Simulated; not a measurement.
Reactions of CH$_{7}$Al$_{2}$B (`C[BH][AlH][AlH2]`).

Gas-phase electronic energies from the program, PBE0-D4/def2-TZVP geometries. CCSD(T)/CBS is the MP2 limit (def2-TZVPP, def2-QZVPP) plus CCSD(T) − MP2 in def2-TZVPP, frozen cores. This one scheme is used for every species. Double bonds are as drawn, so ΔE can hold a change between cis and trans. Functionals use def2-TZVPP. For Se outer-core shells are correlated without core-valence functions, which leaves a few kJ/mol of doubt a bond. Scalar relativity is left out up to krypton. Each species was taken in one conformer, which may not be the lowest.

```tsv
reaction	CCSD/CBS(def2) (kcal/mol)	r2SCAN-D4 (kcal/mol)	ωB97M-V (kcal/mol)
`C[BH][AlH][AlH2]` + `CCOC=O` → `C[CH2][AlH][AlH2]` + `CBOC=O`	-47.2	-45.1	-47.7
`C[BH][AlH][AlH2]` + `CC[SiH2]F` → `C[BH][AlH2]` + `CC[SiH](F)[AlH2]`	5.5	5.8	4.1
`C[BH][AlH][AlH2]` + `F[SiH](F)[SeH]` → `CB[SiH](F)F` + `[AlH2][AlH][SeH]`	-18.6	-17.2	-18.0
`C[BH][AlH][AlH2]` + CH₃OH → `[OH][AlH][AlH2]` + `CBC`	-67.1	-66.0	-67.3
`C[BH][AlH][AlH2]` + `O=CN[SiH3]` → `O=C[N]([AlH2])[SiH3]` + `C[BH][AlH2]`	-20.3	-18.9	-22.6
`C[BH][AlH][AlH2]` + `C/C=C/N` → `C/C=C\[NH][AlH2]` + `C[BH][AlH2]`	-23.5	-22.6	-25.6
`C[BH][AlH][AlH2]` + `[NH2][AlH2]` → `[NH2][AlH][AlH2]` + `C[BH][AlH2]`	1.6	3.0	2.0
`C[BH][AlH][AlH2]` + `C[SiH2][SiH](O)Cl` → `C[SiH2][AlH][AlH2]` + `CB[SiH](O)Cl`	-3.6	-3.4	-3.3
`C[BH][AlH][AlH2]` + `C[SiH3]` → `C[SiH2][AlH][AlH2]` + `BC`	-6.9	-6.7	-6.4
`C[BH][AlH][AlH2]` + `FC(F)[SiH3]` → `C[BH][AlH][F]` + `F[CH]([AlH2])[SiH3]`	-57.5	-54.0	-57.8
```

Give the CCSD(T)/CBS values in the same order. (An estimate is asked.)

The program gave: -46.9, 5.4, -18.3, -66.9, -20.6, -23.6, 1.8, -3.6, -7.0, -57.4 kcal/mol.

Largest T1 diagnostic: 0.015, for `O=C[N]([AlH2])[SiH3]`.

Wall-clock times of runs on species here (6 to 13 atoms): PBE0-D4/def2-TZVPP single point (27 runs), 0.7 to 6.5 s each on 2 to 4 threads; PBE0-D4/def2-TZVP vibrational analysis (21 runs), 18 s to 5.3 min each on 2 to 4 threads, plus one NVIDIA H100 GPU for one of the runs. They ran on various AMD EPYC, Arm Neoverse and Intel Xeon processors (where recorded). Some hosts and some GPUs were shared, so the times are rough. The program was a development build.
